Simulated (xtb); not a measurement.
C₂H₄NO, charge -1, singlet, at a GFN2-xTB geometry.

Here is a job for xtb.
```
$ xtb mol.xyz --gfn 1 --chrg -1 --grad --json

# file mol.xyz
8

O      0.32110613     1.27946334     0.38290945
C     -0.07152129     0.13590853     0.02919906
N      0.98097901    -0.77888988    -0.45034161
C     -1.32792987    -0.37556948     0.02513769
H      0.80110933    -1.73036322    -0.14616487
H     -1.53323136    -1.38272268    -0.31366156
H     -2.17708968     0.23305976     0.29417115
H      1.87021653    -0.46548576    -0.07124953
```

Question: Estimate the Mulliken partial charges in atom order that GFN1-xTB in xtb returns for this input.

Answer: O1 -0.73, C2 0.43, N3 -0.54, C4 -0.42, H5 0.15, H6 -0.03, H7 -0.01, H8 0.16

Question: Predict the total energy from GFN1-xTB.

Answer: -14.4895 Eh

Question: What is the computed HOMO-LUMO gap (GFN1-xTB)?

Answer: 5.33 eV
